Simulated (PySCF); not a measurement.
Species: C₇H₇BO₂.
Geometry (PBE0-D3(BJ)/def2-SVP, Å), atoms numbered from 1 in this order:
```
atom  x, y, z in Å
O1    -2.1717    2.1815    0.0220
B2    -1.5749    0.9697   -0.0254
O3    -2.2898   -0.2000   -0.1454
C4    -1.4232   -1.3180   -0.1574
C5    -0.0237   -0.7782   -0.0443
C6     1.1820   -1.4760   -0.0172
C7     2.3649   -0.7463    0.0957
C8     2.3426    0.6509    0.1807
C9     1.1322    1.3399    0.1542
C10   -0.0601    0.6209    0.0405
H11   -3.1311    2.1134   -0.0350
H12   -1.6762   -1.9880    0.6833
H13   -1.5735   -1.8901   -1.0898
H14    1.2103   -2.5674   -0.0830
H15    3.3233   -1.2718    0.1175
H16    3.2835    1.1998    0.2675
H17    1.1159    2.4311    0.2205
```

Linear response at PBE0/def2-SVPD (PySCF, frozen core in the response, non-relativistic).

Static isotropic polarisability: 96.68 au (14.33 Å³), principal values 59.2, 108.3, 122.6 au.

Task: What is the polarisability at 1064 nm and at the sodium D line?

Result: 97.80 au at 1064 nm (+1.2 %), 100.54 au at 589.3 nm (+4.0 %). The rise at 589.3 nm is 3.44 times that at 1064 nm; a pure ω² law gives 3.26. The lowest singlet lies at 239 nm, shorter than both wavelengths.

Task: What is the isotropic C6 coefficient between two such molecules, C6 = (3/π)∫α(iω)² dω?

Result: 3641 au (Eh·bohr⁶) by a ten-point quadrature over imaginary frequencies, which is 2180 eV·Å⁶ or 210 J·nm⁶/mol.

Task: Which effective excitation energy ω̄ makes London's formula C6 = (3/4)α²ω̄ exact here?

Result: ω̄ = 4·C6/(3α²) = 0.519 Eh = 14.1 eV. A one-pole form α(ω) = α/(1 − ω²/ω̄²) fitted to the 1064 nm value gives 10.9 eV. London's choice of the ionisation energy (9.05 eV, ΔSCF at the same level) gives C6 = 2330 au, 36 % too low.

Task: What three-body coefficient follows from the one-pole estimate C9 = (3/4)·α·C6?

Result: 264000 au. This is an estimate from the two numbers above, not a computed integral.

Task: What n − 1 at the D line would an ideal gas of it have at 273.15 K and 1 atm (2.6868 × 10¹⁹ cm⁻³), by n − 1 = 2π·N·α′?

Result: 25.15 × 10⁻⁴, a formal value whether or not that pressure can be reached.

Task: How many electrons N does the Slater–Kirkwood formula C6 = (3/4)·√N·α^(3/2) need to give this C6?

Result: N = (4·C6/3)²/α³ = 26.1; the species has 70 electrons in all.

Task: What molar refraction at the D line follows from R = (4π/3)·N_A·α′, with α′ the polarisability volume?

Result: α′ = 14.90 Å³ gives R = 37.58 cm³/mol, for isolated, non-vibrating species.

Rough CPU time on one thread of a shared machine: about 2.8 min. This is the whole response run at PBE0/def2-SVPD, SCF included.

One conformer stands for the species.

Of two timed runs behind this (TDDFT PBE0/def2-SVPD; inputs of 17 atoms), the shorter took 2.9 min of wall time and the longer 5.1 min, on one thread (processor not recorded).
